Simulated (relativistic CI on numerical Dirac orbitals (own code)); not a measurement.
## Inner-shell lines of Cf LXVIII

Calculated at this level of theory: Dirac-Coulomb-Breit CI, orbitals from a KLI potential per configuration, model QED (radiative potential, 1s self-energy scaled to tabulated hydrogen-like ionisation energies), unscaled Slater integrals (own radial code, finite nucleus).

CI space (outside the closed core [Ne] 3s2 3d10): 3p⁶4s²4p, 3p⁵4s²4p4d, 3p⁵4s²4p5s, 3p⁵4s²4p5d, 3p⁶4s4p², 3p⁵4s4p²5s. Levels of other configurations are missing.

The table holds the strongest lines. The upper levels have an inner-shell vacancy. Auger decay, open to those above the ionisation limit, is not computed, and radiative decays to configurations outside the model are missing too. Absolute energies can be off by a few tenths of a per cent, so close lines can change order. LS names give the leading component, which can be well under half, for lower levels too. Brackets number the levels in order of energy.

```
E (eV)                    Upper                Lower   A (s⁻¹)  gA (s⁻¹)
4777.1    3p⁵4s²4p4d ²D5/2 [40]  3p⁶4s²4p ²P°3/2 [3]  1.74e+14  1.05e+15
4784.4    3p⁵4s²4p4d ²P3/2 [42]  3p⁶4s²4p ²P°3/2 [3]  1.41e+14  5.65e+14
4785.7    3p⁵4s²4p4d ²P1/2 [21]  3p⁶4s²4p ²P°1/2 [1]  4.51e+14  9.02e+14
4787.8    3p⁵4s²4p4d ²D3/2 [23]  3p⁶4s²4p ²P°1/2 [1]  4.39e+14  1.76e+15
4787.9    3p⁵4s²4p4d ²D5/2 [44]  3p⁶4s²4p ²P°3/2 [3]  2.52e+14  1.51e+15
4788.4    3p⁵4s²4p4d ²P1/2 [45]  3p⁶4s²4p ²P°3/2 [3]  2.72e+14  5.44e+14
4799.8    3p⁵4s²4p4d ²P3/2 [47]  3p⁶4s²4p ²P°3/2 [3]  2.87e+14  1.15e+15
4804.4    3p⁵4s²4p4d ²S1/2 [49]  3p⁶4s²4p ²P°3/2 [3]  1.81e+14  3.61e+14
4809.0    3p⁵4s²4p4d ²D5/2 [50]  3p⁶4s²4p ²P°3/2 [3]  3.11e+13  1.87e+14
5979.4    3p⁵4s²4p4d ²D3/2 [54]  3p⁶4s²4p ²P°1/2 [1]  1.69e+14  6.78e+14
5984.9    3p⁵4s²4p4d ⁴D3/2 [77]  3p⁶4s²4p ²P°3/2 [3]  7.47e+13  2.99e+14
5992.4    3p⁵4s²4p4d ⁴D3/2 [80]  3p⁶4s²4p ²P°3/2 [3]  1.05e+14  4.18e+14
5993.7    3p⁵4s²4p4d ²D5/2 [81]  3p⁶4s²4p ²P°3/2 [3]  1.71e+14  1.03e+15
5994.1    3p⁵4s²4p4d ⁴P1/2 [82]  3p⁶4s²4p ²P°3/2 [3]  1.77e+14  3.54e+14
5996.1    3p⁵4s²4p4d ²P1/2 [55]  3p⁶4s²4p ²P°1/2 [1]  1.85e+14  3.70e+14
6003.9    3p⁵4s²4p5s ²D3/2 [59]  3p⁶4s²4p ²P°1/2 [1]  3.75e+13  1.50e+14
6006.2  3p⁵4s4p²5s ⁴D°5/2 [108]   3p⁶4s4p² ⁴P3/2 [4]  3.52e+13  2.11e+14
6006.4  3p⁵4s4p²5s ⁴D°7/2 [114]   3p⁶4s4p² ²D5/2 [5]  3.31e+13  2.65e+14
6008.0    3p⁵4s²4p5s ²D5/2 [86]  3p⁶4s²4p ²P°3/2 [3]  2.44e+13  1.47e+14
6015.1  3p⁵4s4p²5s ²D°5/2 [118]   3p⁶4s4p² ²D5/2 [5]  2.30e+13  1.38e+14
6457.6    3p⁵4s²4p5d ²D3/2 [88]  3p⁶4s²4p ²P°1/2 [1]  1.58e+14  6.31e+14
6459.2    3p⁵4s²4p5d ²D3/2 [92]  3p⁶4s²4p ²P°1/2 [1]  7.98e+13  3.19e+14
6459.4    3p⁵4s²4p5d ²P1/2 [93]  3p⁶4s²4p ²P°1/2 [1]  1.89e+14  3.79e+14
6463.1   3p⁵4s²4p5d ²D5/2 [150]  3p⁶4s²4p ²P°3/2 [3]  1.83e+14  1.10e+15
6463.3   3p⁵4s²4p5d ²P3/2 [151]  3p⁶4s²4p ²P°3/2 [3]  2.26e+14  9.06e+14
6465.3   3p⁵4s²4p5d ²S1/2 [152]  3p⁶4s²4p ²P°3/2 [3]  2.47e+14  4.94e+14
6472.4   3p⁵4s²4p5d ²D5/2 [156]  3p⁶4s²4p ²P°3/2 [3]  2.91e+13  1.74e+14
6496.6   3p⁵4s²4p5d ²D5/2 [158]  3p⁶4s²4p ²P°3/2 [3]  3.00e+13  1.80e+14
7703.3   3p⁵4s²4p5d ²D3/2 [185]  3p⁶4s²4p ²P°1/2 [1]  7.08e+13  2.83e+14
7704.7   3p⁵4s²4p5d ²P1/2 [186]  3p⁶4s²4p ²P°1/2 [1]  1.11e+14  2.22e+14
7708.7   3p⁵4s²4p5d ⁴D3/2 [211]  3p⁶4s²4p ²P°3/2 [3]  5.15e+13  2.06e+14
7713.1   3p⁵4s²4p5d ²D5/2 [215]  3p⁶4s²4p ²P°3/2 [3]  1.09e+14  6.55e+14
7713.2   3p⁵4s²4p5d ⁴D3/2 [216]  3p⁶4s²4p ²P°3/2 [3]  6.04e+13  2.42e+14
7716.1   3p⁵4s²4p5d ⁴D1/2 [217]  3p⁶4s²4p ²P°3/2 [3]  8.57e+13  1.71e+14
7727.0   3p⁵4s²4p5d ²D3/2 [187]  3p⁶4s²4p ²P°1/2 [1]  4.02e+13  1.61e+14
```

The calculation behind this needed 0.32 s (wall time) on one thread (processor not recorded).
